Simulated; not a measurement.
Reaction (formal exchange of groups at the Si–O bond): `BS[SiH2]OC` + `BC` → `BS[SiH2]BC` + CH₃OH

Isolated molecules relaxed with PBE0-D4/def2-TZVP; ΔE leaves out vibrations. CCSD(T)/CBS adds triple-zeta CCSD(T) − MP2 to the extrapolated MP2 energy (def2 sets, frozen cores). This one scheme is used for every species. Functionals use def2-TZVPP. Each species was taken in one conformer, which may not be the lowest.

```json
{"species": "`BS[SiH2]OC`", "PBE0-D4 energy (Eh)": "-829.79728"}
{"species": "`BC`", "PBE0-D4 energy (Eh)": "-65.86988"}
{"species": "`BS[SiH2]BC`", "PBE0-D4 energy (Eh)": "-779.98804"}
{"species": "CH₃OH", "PBE0-D4 energy (Eh)": "-115.64111"}
```

(1) Work out ΔE.

Largest T1 diagnostic among the species: 0.014.

Results:

(1) ΔE = (-779.98804) + (-115.64111) − (-829.79728) − (-65.86988) = 0.03801 Eh = +99.8 kJ/mol. CCSD(T)/CBS gives +114.1 kJ/mol.

In def2-TZVPP, CCSD(T) changes the Hartree–Fock value by −24.1 kJ/mol (the triples alone add −2.9 kJ/mol) and MP2 changes it by −16.3 kJ/mol. From PBE to PBE0 (25 % exact exchange), in def2-TZVPP and without D4, ΔE moves by +7.4 kJ/mol.

Wall times of runs on species here (6 to 13 atoms): PBE0-D4/def2-TZVPP single point (4 runs), 1.2 to 7 s each; CCSD(T)/def2-TZVPP single point (4 runs), 6.5 s to 5.5 min each. They ran on 2 to 4 threads of Arm Neoverse N1 or Intel Xeon Platinum 8175M (where recorded). Some hosts were shared, so the times are rough. The program was a development build.
